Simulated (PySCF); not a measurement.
Compound: C₆H₈NP.
SMILES: `Cc1cnpc(C)c1`

The closed-shell ground state was solved at several levels (PySCF, density fitting, gas phase, non-relativistic). Geometry: PBE0-D3(BJ)/def2-SVP; no solvent, vibrations or thermal averaging.

```
           level  basis functions  HOMO (eV)  LUMO (eV)  gap (eV)  dipole (D)
wB97X-D/pcSseg-1              183      -8.69       0.00      8.69        3.71
  PBE0/def2-SVPD              228      -6.96      -1.67      5.29        3.56
```

(1) Estimate the row for PBE0/pcSseg-1, a basis of 183 functions; the other rows only guide the guess.

(2) Over all these levels, which gives the widest orbital gap and which the narrowest?

(3) How far do the dipole and the HOMO energy spread over the levels?

## Answers

(1) HOMO -6.99 eV, LUMO -1.66 eV, gap 5.33 eV, dipole 3.67 D.

(2) wB97X-D/pcSseg-1 (range-separated hybrid) has the widest, 8.69 eV, and PBE0/def2-SVPD (global hybrid, 25 % exact exchange) the narrowest, 5.29 eV. Functional and basis both differ between the two, so the spread mixes both effects.

(3) The dipole runs from 3.56 to 3.71 D (mean 3.65 D) and the HOMO from -8.69 to -6.96 eV.

Wall-clock times with 16 atoms in the input: PBE0/pcSseg-1 NMR shielding, 19 s; wB97X-D/pcSseg-1 NMR shielding, 25 s; TDDFT PBE0/def2-SVPD, 4.4 min. They ran on one thread of Arm Neoverse V2. The times give a sense of scale, and aren't a controlled comparison. The hosts were shared with other jobs, which can slow a run.
